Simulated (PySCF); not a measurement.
C$_{5}$H$_{5}$Ga (SMILES [Ga+].c1cc[cH-]c1), singlet, geometry from GFN2-xTB (such geometries of metal compounds can be far from the true shape); HF/3-21G in PySCF.

This input is right and runs as meant.

PySCF was given this input:
```python
from pyscf import gto, scf

mol = gto.M(
    atom='''
Ga    0.820468    0.078348   -0.843935
C    -0.226645   -1.091313    1.117970
C    -1.236943   -0.969814    0.147044
C    -1.527804    0.397400   -0.008801
C    -0.697268    1.120886    0.865807
C     0.106893    0.200811    1.562190
H     0.140499   -2.016411    1.534578
H    -1.776663   -1.785852   -0.307871
H    -2.328606    0.808601   -0.603606
H    -0.752564    2.181502    1.056068
H     0.773428    0.435549    2.377539
''',
    basis='3-21g',
    charge=0,
    spin=0,
    verbose=5,
)

mf = scf.RHF(mol)
mf.kernel()
```

It converges to -2105.01673 Eh.

Edit:
```diff
     atom='''
-Ga    0.820468    0.078348   -0.843935
-C    -0.226645   -1.091313    1.117970
-C    -1.236943   -0.969814    0.147044
-C    -1.527804    0.397400   -0.008801
-C    -0.697268    1.120886    0.865807
-C     0.106893    0.200811    1.562190
-H     0.140499   -2.016411    1.534578
-H    -1.776663   -1.785852   -0.307871
-H    -2.328606    0.808601   -0.603606
-H    -0.752564    2.181502    1.056068
-H     0.773428    0.435549    2.377539
+Ga    0.82046811    0.07834816   -0.84393474
+C    -0.22664510   -1.09131291    1.11797043
+C    -1.23694331   -0.96981387    0.14704436
+C    -1.52780411    0.39740014   -0.00880099
+C    -0.69726776    1.12088583    0.86580735
+Cc     0.10689274    0.20081057    1.56219039
+H     0.14049946   -2.01641121    1.53457804
+H    -1.77666302   -1.78585216   -0.30787105
+H    -2.32860640    0.80860100   -0.60360638
+H    -0.75256370    2.18150219    1.05606823
+H     0.77342765    0.43554862    2.37753887
 ''',
```

What does the program do after this edit?

The element symbol of atom 6 was typed as Cc. The program stops before any SCF cycle: `RuntimeError: Unsupported atom symbol CC`.

Edit:
```diff
     atom='''
-Ga    0.820468    0.078348   -0.843935
-C    -0.226645   -1.091313    1.117970
-C    -1.236943   -0.969814    0.147044
-C    -1.527804    0.397400   -0.008801
-C    -0.697268    1.120886    0.865807
-C     0.106893    0.200811    1.562190
-H     0.140499   -2.016411    1.534578
-H    -1.776663   -1.785852   -0.307871
-H    -2.328606    0.808601   -0.603606
-H    -0.752564    2.181502    1.056068
-H     0.773428    0.435549    2.377539
+Ga    0.82046811    0.07834816   -0.84393474
+C    -0.22664510   -1.09131291    1.11797043
+C    -1.23694331   -0.96981387    0.14704436
+C    -1.52780411    0.39740014   -0.00880099
+C    -0.69726776    1.12088583    0.86580735
+C     0,10689274    0.20081057    1.56219039
+H     0.14049946   -2.01641121    1.53457804
+H    -1.77666302   -1.78585216   -0.30787105
+H    -2.32860640    0.80860100   -0.60360638
+H    -0.75256370    2.18150219    1.05606823
+H     0.77342765    0.43554862    2.37753887
 ''',
```

What happens when this is run?

A coordinate of atom 6 has a decimal comma. The run doesn't converge: `SCF not converged.`.

Edit:
```diff
     atom='''
-Ga    0.820468    0.078348   -0.843935
-C    -0.226645   -1.091313    1.117970
-C    -1.236943   -0.969814    0.147044
-C    -1.527804    0.397400   -0.008801
-C    -0.697268    1.120886    0.865807
-C     0.106893    0.200811    1.562190
-H     0.140499   -2.016411    1.534578
-H    -1.776663   -1.785852   -0.307871
-H    -2.328606    0.808601   -0.603606
-H    -0.752564    2.181502    1.056068
-H     0.773428    0.435549    2.377539
+Ga    1.55046002    0.14805656   -1.59480553
+C    -0.42829717   -2.06228252    2.11265793
+C    -2.33748409   -1.83268261    0.27787357
+C    -2.88713134    0.75097743   -0.01663146
+C    -1.31764510    2.11816724    1.63613877
+C     0.20199800    0.37947698    2.95211199
+H     0.26550550   -3.81046494    2.89993221
+H    -3.35740652   -3.37477148   -0.58179197
+H    -4.40042835    1.52803443   -1.14065075
+H    -1.42213928    4.12244168    1.99567972
+H     1.46156644    0.82306761    4.49289731
 ''',
```

What does the program do after this edit?

Coordinates in bohr were typed where the program reads ångström. The run ends without an error, but with the wrong result: -2103.12619 Eh against -2105.01673 Eh for the correct input (1186.3 kcal/mol). Signs: nuclear repulsion 196.30 Eh in place of 370.95 Eh.

Edit:
```diff
     charge=0,
-    spin=0,
+    spin=2,
 )
-mf = scf.RHF(mol)
+mf = scf.UHF(mol)
 mf.kernel()
```

What happens when this is run?

The spin was typed as 2, another state of the same parity. The run ends without an error, but with the wrong result: -2104.84421 Eh against -2105.01673 Eh for the correct input (108.3 kcal/mol). Signs: electrons (alpha, beta) 34, 32 in place of 33, 33; <S^2> 2.17 in place of 0.00.

Edit:
```diff
 mf = scf.RHF(mol)
-mf.kernel()
+mf.kernel
+print('E =', mf.e_tot)
```

Predict the outcome of the edited job.

mf.kernel was named but not called. No SCF is run; the script ends without an error and prints an energy of 0.
